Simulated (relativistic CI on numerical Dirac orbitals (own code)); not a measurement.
What each ingredient does to the levels of Fr³⁰⁺

Base calculation: Dirac-Coulomb-Breit CI, orbitals from a KLI potential per configuration, a model potential for QED, unscaled Slater integrals.

Configurations in the expansion (outside the closed core [Ar] 3d10): 4s2 4p6 4d10 4f11, 4s2 4p6 4d10 4f10 5s, 4s2 4p6 4d9 4f12, 4s2 4p6 4d10 4f9 5s2, 4s2 4p6 4d10 4f10 5p, 4s2 4p6 4d8 4f13, 4s2 4p6 4d10 4f10 5d, 4s2 4p5 4d10 4f12, 4s 4p6 4d10 4f12, 4s2 4p4 4d10 4f13, 4s2 4p5 4d9 4f13, 4p6 4d10 4f13, 4s 4p6 4d9 4f13, 4s 4p6 4d10 4f11 5s, 4s 4p5 4d10 4f13, 4s 4p6 4d10 4f11 6s. Levels of other configurations are missing.

Variants: (1) configuration mixing switched off. Shifts of the energy above 4s2 4p6 4d10 4f11 4I°_15/2, in cm⁻¹, for the lowest level and the first level of each name with at least 55 % of one term (blank where a level changes its place among those of its configuration and J or its character, or is not in the variant):

```
                       Level     Base   Δ(1)
  4s2 4p6 4d10 4f11 4I°_15/2        0      0
  4s2 4p6 4d10 4f11 2H°_11/2    40702  +2686
  4s2 4p6 4d10 4f11 4I°_13/2    58032    -56
   4s2 4p6 4d10 4f11 4F°_7/2    94619  +3151
  4s2 4p6 4d10 4f11 2K°_15/2   108138   +225
   4s2 4p6 4d10 4f11 4G°_9/2   114677  +2717
   4s2 4p6 4d10 4f11 2P°_1/2   128578  +6509
   4s2 4p6 4d10 4f11 4D°_7/2   146544  +4276
  4s2 4p6 4d10 4f11 2L°_17/2   151215   -734
  4s2 4p6 4d10 4f11 2L°_15/2   208293   -558
   4s2 4p6 4d10 4f11 4D°_1/2   213342  +4855
   4s2 4p6 4d10 4f11 2F°_5/2   263974  +6067
4s2 4p6 4d10 4f10 5s 6I_17/2  1135238   -912
4s2 4p6 4d10 4f10 5s 6I_15/2  1197228   -926
```

At this charge energies of transitions that change n are usually good to better than 1 %, and those within a shell (Δn = 0) to a few per cent. Terms inside the open d or f shell come out 10 to 20 % too wide with unscaled integrals.

Ionisation energy from the two ground configurations alone: base 1128.36 eV. The NIST ASD value (theoretical) is 1110 eV.

LS names give the leading component of a level, which can be under half, so a name can repeat, a term be missing and a line seem to break the LS rules.

Of two timed runs behind this, the shorter needed 1.9 s of wall time and the longer 2 s, on one thread (processor not recorded).
